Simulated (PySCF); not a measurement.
B(F)(Me)2(NH3) (C2H9BFN), SMILES CB(C)F.N (of its parts, which are bonded in the computed structure), neutral, multiplicity 1.

The structure is a stationary point at B3LYP-D3(BJ)/def2-SVP.

Computed with B3LYP-D3(BJ)/def2-SVP run with PySCF 2.14.0.

Harmonic, unscaled wavenumbers; measured fundamentals usually lie a few per cent lower.

```tsv
mode	ν (cm⁻¹)	IR (km/mol)	moving atoms (share of kinetic energy)
1	157	0.1	H 99 %
2	188	0.1	H 96 %
3	206	0.7	H 96 %
4	252	3.8	H 37 %, C 32 %, F 18 %, N 12 %
5	258	10.0	H 39 %, C 23 %, N 22 %, F 15 %
6	319	5.9	H 43 %, F 22 %, C 18 %, B 12 %
7	365	4.7	N 37 %, H 30 %, F 22 %, C 8 %
8	381	0.2	H 32 %, C 30 %, F 28 %, B 10 %
9	498	28.7	B 35 %, H 29 %, N 24 %, C 9 %
10	692	6.3	C 46 %, H 39 %
11	704	4.3	H 82 %, N 9 %, C 8 %
12	782	20.8	H 52 %, F 22 %, N 16 %
13	783	0.5	H 65 %, C 29 %
14	844	0.4	H 71 %, C 21 %
15	854	14.8	H 57 %, C 23 %, F 15 %
16	981	125.0	H 42 %, B 36 %, C 21 %
17	1140	114.9	B 60 %, H 32 %
18	1181	156.4	B 63 %, H 20 %, F 9 %
19	1261	173.6	H 83 %, N 17 %
20	1328	40.7	H 72 %, C 24 %
21	1328	86.4	H 63 %, C 28 %, B 9 %
22	1437	0.7	H 96 %
23	1450	0.0	H 96 %
24	1452	0.2	H 96 %
25	1461	0.2	H 95 %
26	1609	16.9	H 95 %
27	1619	25.3	H 95 %
28	2995	37.6	H 97 %
29	2999	4.6	H 97 %
30	3062	25.5	H 91 %, C 9 %
31	3065	75.6	H 91 %, C 9 %
32	3086	3.4	H 91 %, C 9 %
33	3090	49.7	H 91 %, C 9 %
34	3446	7.2	H 98 %
35	3563	28.9	H 92 %, N 8 %
36	3579	32.5	H 92 %, N 8 %
```
